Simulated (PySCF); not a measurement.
Isomers of C7H12O2.

All values: PBE0/pcSseg-1 (PySCF) at GFN2-xTB geometries, gas phase, one conformer each.

Problem. Rank by dipole moment, lowest first.
A. `[CH3:1][O:2][CH:3]1[CH2:4][CH2:5][C:6](=[O:7])[CH2:8][CH2:9]1` with C1–O2–C3–C4 79°, O2–C3–C4–C5 60°, C3–C4–C5–C6 56°, C4–C5–C6–O7 126°, C5–C6–C8–C9 54°
B. `[CH3:1][O:2][CH2:3][C@@H:4]1[CH2:5][C:6](=[O:7])[C@H:8]1[CH3:9]` with C1–O2–C3–C4 179°, O2–C3–C4–C5 52°, C3–C4–C5–C6 -130°, C4–C5–C6–O7 -165°, C5–C6–C8–C9 -132°, C3–C4–C8–C6 130°
C. `[CH3:1][CH2:2][O:3][C@@H:4]1[CH2:5][CH2:6][C:7](=[O:8])[CH2:9]1` with C1–C2–O3–C4 -177°, C2–O3–C4–C5 -163°, O3–C4–C5–C6 -82°, C4–C5–C6–C7 -31°, C5–C6–C7–O8 -167°, C6–C7–C9–C4 10°
D. `[CH2:1]=[C:2]([CH3:3])[C:4](=[O:5])[O:6][CH:7]([CH3:8])[CH3:9]` with C1–C2–C4–O5 -1°, C2–C4–O6–C7 179°, C4–O6–C7–C8 -109°
E. `[CH2:1]=[C:2]1[C@@H:3]([OH:4])[CH2:5][CH2:6][C@H:7]1[O:8][CH3:9]` with C2–C3–O4–H 58°, C6–C7–O8–C9 -175°, C1–C2–C3–O4 54°, C2–C3–C5–C6 23°, C3–C5–C6–C7 -38°, C5–C6–C7–O8 -81°
F. `[OH:1][CH2:2][C:3]1=[CH:4][C@@H:5]([OH:6])[CH2:7][CH2:8][CH2:9]1` with H–O1–C2–C3 -58°, O1–C2–C3–C4 115°, C4–C5–O6–H 62°, C3–C4–C5–O6 -141°, C4–C5–C7–C8 47°, C5–C7–C8–C9 -65°, C7–C8–C9–C3 47°

Solution. F (0.69 D), E (1.76 D), D (2.04 D), C (3.34 D), A (3.99 D), B (4.39 D).

Problem. Rank by HOMO energy, highest first.
A. `[CH2:1]=[C:2]([CH3:3])[C:4](=[O:5])[O:6][CH:7]([CH3:8])[CH3:9]` with C1–C2–C4–O5 -1°, C2–C4–O6–C7 179°, C4–O6–C7–C8 -109°
B. `[CH3:1][CH2:2][CH2:3][C@H:4]1[CH2:5][C:6](=[O:7])[CH2:8][O:9]1` with C1–C2–C3–C4 178°, C2–C3–C4–C5 178°, C3–C4–C5–C6 148°, C4–C5–C6–O7 167°, C5–C6–C8–O9 -7°, C6–C8–O9–C4 26°
C. `[CH3:1][C:2](=[O:3])[O:4][CH:5]1[CH2:6][CH2:7][CH2:8][CH2:9]1` with C1–C2–O4–C5 180°, C2–O4–C5–C6 114°, O4–C5–C6–C7 161°, C5–C6–C7–C8 -35°, C6–C7–C8–C9 16°, C7–C8–C9–C5 10°
D. `[CH3:1][O:2][CH2:3][C@@H:4]1[CH2:5][C:6](=[O:7])[C@H:8]1[CH3:9]` with C1–O2–C3–C4 179°, O2–C3–C4–C5 52°, C3–C4–C5–C6 -130°, C4–C5–C6–O7 -165°, C5–C6–C8–C9 -132°, C3–C4–C8–C6 130°
E. `[CH2:1]=[C:2]([CH3:3])[CH2:4][O:5][C:6](=[O:7])[CH2:8][CH3:9]` with C1–C2–C4–O5 -119°, C2–C4–O5–C6 180°, C4–O5–C6–O7 1°, O5–C6–C8–C9 180°

Solution. D (-6.86 eV), B (-7.17 eV), E (-7.54 eV), A (-7.70 eV), C (-7.86 eV).

Problem. Rank by the highest Hirshfeld charge on any atom, lowest value first.
A. `[CH3:1][CH2:2]/[CH:3]=[C:4](/[CH3:5])[CH2:6][C:7](=[O:8])[OH:9]` with C1–C2–C3–C4 -108°, C3–C4–C6–C7 -91°, C4–C6–C7–O8 -76°, C6–C7–O9–H -177°
B. `[CH3:1][O:2][CH2:3][CH2:4][O:5][C@H:6]1[CH:7]=[CH:8][CH2:9]1` with C1–O2–C3–C4 71°, O2–C3–C4–O5 163°, C3–C4–O5–C6 72°, C4–O5–C6–C7 168°
C. `[CH2:1]=[C:2]1[C@@H:3]([OH:4])[CH2:5][CH2:6][C@H:7]1[O:8][CH3:9]` with C2–C3–O4–H 58°, C6–C7–O8–C9 -175°, C1–C2–C3–O4 54°, C2–C3–C5–C6 23°, C3–C5–C6–C7 -38°, C5–C6–C7–O8 -81°
D. `[CH2:1]=[C:2]([CH3:3])[C:4](=[O:5])[O:6][CH:7]([CH3:8])[CH3:9]` with C1–C2–C4–O5 -1°, C2–C4–O6–C7 179°, C4–O6–C7–C8 -109°
E. `[CH3:1][O:2][CH:3]1[CH2:4][CH2:5][C:6](=[O:7])[CH2:8][CH2:9]1` with C1–O2–C3–C4 79°, O2–C3–C4–C5 60°, C3–C4–C5–C6 56°, C4–C5–C6–O7 126°, C5–C6–C8–C9 54°

Solution. B (+0.052 e), C (+0.157 e), E (+0.168 e), D (+0.205 e), A (+0.219 e).

All values together:

```json
{"SMILES": "COC[C@@H]1CC(=O)[C@H]1C", "μ (D)": "4.39", "HOMO (eV)": "-6.86", "LUMO (eV)": "-0.34", "lowest IAO charge (e)": "-0.419 (C)", "highest IAO charge (e)": "+0.401 (C)", "lowest Hirshfeld charge (e)": "-0.245 (O)", "highest Hirshfeld charge (e)": "+0.167 (C)"}
{"SMILES": "COCCO[C@H]1C=CC1", "μ (D)": "2.12", "HOMO (eV)": "-6.93", "LUMO (eV)": "0.19", "lowest IAO charge (e)": "-0.389 (O)", "highest IAO charge (e)": "+0.159 (H)", "lowest Hirshfeld charge (e)": "-0.146 (O)", "highest Hirshfeld charge (e)": "+0.052 (H)"}
{"SMILES": "COC1CCC(=O)CC1", "μ (D)": "3.99", "HOMO (eV)": "-6.86", "LUMO (eV)": "-0.25", "lowest IAO charge (e)": "-0.413 (O)", "highest IAO charge (e)": "+0.392 (C)", "lowest Hirshfeld charge (e)": "-0.247 (O)", "highest Hirshfeld charge (e)": "+0.168 (C)"}
{"SMILES": "CC(=O)OC1CCCC1", "μ (D)": "2.03", "HOMO (eV)": "-7.86", "LUMO (eV)": "0.52", "lowest IAO charge (e)": "-0.477 (C)", "highest IAO charge (e)": "+0.529 (C)", "lowest Hirshfeld charge (e)": "-0.270 (O)", "highest Hirshfeld charge (e)": "+0.217 (C)"}
{"SMILES": "CCO[C@@H]1CCC(=O)C1", "μ (D)": "3.34", "HOMO (eV)": "-6.98", "LUMO (eV)": "-0.42", "lowest IAO charge (e)": "-0.422 (C)", "highest IAO charge (e)": "+0.398 (C)", "lowest Hirshfeld charge (e)": "-0.248 (O)", "highest Hirshfeld charge (e)": "+0.171 (C)"}
{"SMILES": "OCC1=C[C@@H](O)CCC1", "μ (D)": "0.69", "HOMO (eV)": "-7.21", "LUMO (eV)": "0.02", "lowest IAO charge (e)": "-0.551 (O)", "highest IAO charge (e)": "+0.348 (H)", "lowest Hirshfeld charge (e)": "-0.230 (O)", "highest Hirshfeld charge (e)": "+0.161 (H)"}
{"SMILES": "C=C(C)C(=O)OC(C)C", "μ (D)": "2.04", "HOMO (eV)": "-7.70", "LUMO (eV)": "-1.05", "lowest IAO charge (e)": "-0.478 (O)", "highest IAO charge (e)": "+0.503 (C)", "lowest Hirshfeld charge (e)": "-0.259 (O)", "highest Hirshfeld charge (e)": "+0.205 (C)"}
{"SMILES": "CCC[C@H]1CC(=O)CO1", "μ (D)": "2.14", "HOMO (eV)": "-7.17", "LUMO (eV)": "-0.72", "lowest IAO charge (e)": "-0.417 (C)", "highest IAO charge (e)": "+0.384 (C)", "lowest Hirshfeld charge (e)": "-0.239 (O)", "highest Hirshfeld charge (e)": "+0.167 (C)"}
{"SMILES": "C=C(C)COC(=O)CC", "μ (D)": "1.94", "HOMO (eV)": "-7.54", "LUMO (eV)": "0.16", "lowest IAO charge (e)": "-0.467 (O)", "highest IAO charge (e)": "+0.522 (C)", "lowest Hirshfeld charge (e)": "-0.252 (O)", "highest Hirshfeld charge (e)": "+0.217 (C)"}
{"SMILES": "CC/C=C(/C)CC(=O)O", "μ (D)": "1.67", "HOMO (eV)": "-6.88", "LUMO (eV)": "-0.03", "lowest IAO charge (e)": "-0.483 (O)", "highest IAO charge (e)": "+0.541 (C)", "lowest Hirshfeld charge (e)": "-0.272 (O)", "highest Hirshfeld charge (e)": "+0.219 (C)"}
{"SMILES": "C=C1[C@@H](O)CC[C@H]1OC", "μ (D)": "1.76", "HOMO (eV)": "-7.24", "LUMO (eV)": "-0.26", "lowest IAO charge (e)": "-0.543 (O)", "highest IAO charge (e)": "+0.345 (H)", "lowest Hirshfeld charge (e)": "-0.229 (O)", "highest Hirshfeld charge (e)": "+0.157 (H)"}
{"SMILES": "CC(=O)OCC1CCC1", "μ (D)": "1.80", "HOMO (eV)": "-7.89", "LUMO (eV)": "0.43", "lowest IAO charge (e)": "-0.476 (C/O)", "highest IAO charge (e)": "+0.528 (C)", "lowest Hirshfeld charge (e)": "-0.260 (O)", "highest Hirshfeld charge (e)": "+0.220 (C)"}
```

Conformers: `[CH3:1][O:2][CH2:3][C@@H:4]1[CH2:5][C:6](=[O:7])[C@H:8]1[CH3:9]` with C1–O2–C3–C4 179°, O2–C3–C4–C5 52°, C3–C4–C5–C6 -130°, C4–C5–C6–O7 -165°, C5–C6–C8–C9 -132°, C3–C4–C8–C6 130°; `[CH3:1][O:2][CH2:3][CH2:4][O:5][C@H:6]1[CH:7]=[CH:8][CH2:9]1` with C1–O2–C3–C4 71°, O2–C3–C4–O5 163°, C3–C4–O5–C6 72°, C4–O5–C6–C7 168°; `[CH3:1][O:2][CH:3]1[CH2:4][CH2:5][C:6](=[O:7])[CH2:8][CH2:9]1` with C1–O2–C3–C4 79°, O2–C3–C4–C5 60°, C3–C4–C5–C6 56°, C4–C5–C6–O7 126°, C5–C6–C8–C9 54°; `[CH3:1][C:2](=[O:3])[O:4][CH:5]1[CH2:6][CH2:7][CH2:8][CH2:9]1` with C1–C2–O4–C5 180°, C2–O4–C5–C6 114°, O4–C5–C6–C7 161°, C5–C6–C7–C8 -35°, C6–C7–C8–C9 16°, C7–C8–C9–C5 10°; `[CH3:1][CH2:2][O:3][C@@H:4]1[CH2:5][CH2:6][C:7](=[O:8])[CH2:9]1` with C1–C2–O3–C4 -177°, C2–O3–C4–C5 -163°, O3–C4–C5–C6 -82°, C4–C5–C6–C7 -31°, C5–C6–C7–O8 -167°, C6–C7–C9–C4 10°; `[OH:1][CH2:2][C:3]1=[CH:4][C@@H:5]([OH:6])[CH2:7][CH2:8][CH2:9]1` with H–O1–C2–C3 -58°, O1–C2–C3–C4 115°, C4–C5–O6–H 62°, C3–C4–C5–O6 -141°, C4–C5–C7–C8 47°, C5–C7–C8–C9 -65°, C7–C8–C9–C3 47°; `[CH2:1]=[C:2]([CH3:3])[C:4](=[O:5])[O:6][CH:7]([CH3:8])[CH3:9]` with C1–C2–C4–O5 -1°, C2–C4–O6–C7 179°, C4–O6–C7–C8 -109°; `[CH3:1][CH2:2][CH2:3][C@H:4]1[CH2:5][C:6](=[O:7])[CH2:8][O:9]1` with C1–C2–C3–C4 178°, C2–C3–C4–C5 178°, C3–C4–C5–C6 148°, C4–C5–C6–O7 167°, C5–C6–C8–O9 -7°, C6–C8–O9–C4 26°; `[CH2:1]=[C:2]([CH3:3])[CH2:4][O:5][C:6](=[O:7])[CH2:8][CH3:9]` with C1–C2–C4–O5 -119°, C2–C4–O5–C6 180°, C4–O5–C6–O7 1°, O5–C6–C8–C9 180°; `[CH3:1][CH2:2]/[CH:3]=[C:4](/[CH3:5])[CH2:6][C:7](=[O:8])[OH:9]` with C1–C2–C3–C4 -108°, C3–C4–C6–C7 -91°, C4–C6–C7–O8 -76°, C6–C7–O9–H -177°; `[CH2:1]=[C:2]1[C@@H:3]([OH:4])[CH2:5][CH2:6][C@H:7]1[O:8][CH3:9]` with C2–C3–O4–H 58°, C6–C7–O8–C9 -175°, C1–C2–C3–O4 54°, C2–C3–C5–C6 23°, C3–C5–C6–C7 -38°, C5–C6–C7–O8 -81°; `[CH3:1][C:2](=[O:3])[O:4][CH2:5][CH:6]1[CH2:7][CH2:8][CH2:9]1` with C1–C2–O4–C5 -179°, C2–O4–C5–C6 99°, O4–C5–C6–C7 -77°, C5–C6–C7–C8 -128°, C6–C7–C8–C9 9°, C7–C8–C9–C6 -9°, C5–C6–C9–C8 129°.

Cost: 12 timed runs behind this (PBE0/pcSseg-1 NMR shielding; inputs of 21 atoms) needed 34 to 78 s of wall time each (median 38 s), on one thread of Arm Neoverse V1 or Arm Neoverse V2 (where recorded). Some hosts were shared with other jobs.
